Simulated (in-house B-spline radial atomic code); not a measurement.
A run on Ac⁻ that did not converge. Method: scalar-relativistic (X2C) B3LYP, spin-polarised, spherical fractional occupations, exact exchange averaged over the configuration, Fermi nucleus of rms radius 5.66974 fm; computed with a B-spline radial code for spherical atoms.

Command:
```bash
python run_scf.py task.json out
```
Settings (nuclear radius in fm, mass in u):
```
Z                89
configuration    [Rn] 6d2 7s2
hamiltonian      x2c
method           b3lyp
spin_polarised   True
nucleus          fermi
rms_radius       5.66974
atomic_mass      227.02775
speed_of_light   137.035999084
exact_exchange   averaged over the configuration
```

First and last ten iterations of the last attempt (damped for 15 steps, keeping 80 % of the old Fock matrix, then DIIS):
```
 iter        energy (Eh)    residual
    1      -25710.433464    1.24e+00
    2      -25711.540442    1.11e-01
    3      -25711.828821    8.19e-02
    4      -25711.990516    6.05e-02
    5      -25712.078546    4.47e-02
    6      -25712.124663    3.32e-02
    7      -25712.148434    2.46e-02
    8      -25711.956844    2.47e-02
    9      -25712.131192    1.40e-02
   10      -25712.149270    1.09e-02
  111      -25712.168382    4.13e-04
  112      -25712.168102    1.03e-03
  113      -25712.168443    2.86e-05
  114      -25712.168402    3.48e-04
  115      -25712.168442    4.97e-05
  116      -25712.168440    8.58e-05
  117      -25712.168181    8.76e-04
  118      -25712.166753    2.20e-03
  119      -25712.168145    9.32e-04
  120      -25712.168412    3.25e-04
 not converged after 120 iterations
```

The smallest residual met was 2.9e-05; the threshold is about 9e-07. No energy from this run should be used. Time taken, with all properties: 4.3 s on 1 thread of Intel(R) Xeon(R) 6975P-C (shared host).
